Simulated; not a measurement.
# A rate constant, worked out

An elementary step of CH₄BF₂N, closed shell (CH₄BF₂N ([CH3][NH][B]([F])[F]) → CH₃BFN ([CH3][N][B][F]) + HF; B–F, N–H broken or loosened, F–H formed or tightened). The start structure is the reactant molecule, and the electronic barrier above it is 3.628 eV by CCSD(T) at an estimated basis limit (MP2 extrapolated from triple and quadruple zeta, plus CCSD(T) − MP2 in triple zeta). Program: an electronic-structure code. Basis: def2-TZVPP and def2-QZVPP. Cores are frozen in the correlated methods. Extrapolation: Hartree–Fock as exp(−7.88 √X), correlation as X^−2.97. Harmonic wavenumbers at PBE0-D4/def2-TZVP, in cm⁻¹:

Start: 132, 171, 220, 436, 537, 582, 665, 825, 1102, 1154, 1159, 1332, 1424, 1476, 1492, 1503, 1605, 3040, 3093, 3153, 3654.

Saddle: 438i, 83, 167, 188, 256, 481, 550, 779, 880, 984, 1148, 1150, 1300, 1458, 1492, 1500, 1959, 2469, 3032, 3095, 3099.

Work out the transition-state-theory rate constant at 500 K from these numbers alone (harmonic vibrations; rotation, path degeneracy and anharmonicity left out), and the Wigner tunnelling factor. Use 1 cm⁻¹ = 1.2398 × 10⁻⁴ eV and k_B = 8.617 × 10⁻⁵ eV/K.

Zero-point energies, half the sums: start 28755/2 cm⁻¹ = 1.7826 eV; saddle, real modes only, 26070/2 cm⁻¹ = 1.6161 eV.
Barrier with zero-point energy: 3.628 + 1.6161 − 1.7826 = 3.4615 eV.
k_BT = 0.04309 eV, so the barrier is 80.34 k_BT.
Vibrational partition functions from the zero-point level, ln q = −Σ ln(1 − exp(−hν/k_BT)): start 4.101, saddle 4.957.
k = (k_BT/h) exp(ln q‡ − ln q) exp(−E0/k_BT), with log₁₀(k_BT/h in s⁻¹) = 13.02: log₁₀ k = 13.02 + (0.856 − 80.34)/2.3026 = -21.50, so k ≈ 3 × 10^(-22) s⁻¹.
Wigner factor: 1 + (hν‡/k_BT)²/24 = 1 + (1.26)²/24 = 1.07. A change of 1 kcal/mol (0.043 eV) in the barrier would change k by a factor of 2.7 at this temperature.

No T1 diagnostic of these runs exceeds 0.014.

Labels in which every atom is bracketed show which atoms are joined, not bond orders.

For scale, one of the runs: CCSD(T)/def2-TZVPP, 211 basis functions, launched by `dft run in.yaml --threads 4 --pin off --events-out ev --progress --plain --max-ram 9574MiB`. The run took 94 s on 4 CPU threads of an Intel Xeon (shared host), with 3.3 GiB of host memory at its peak.
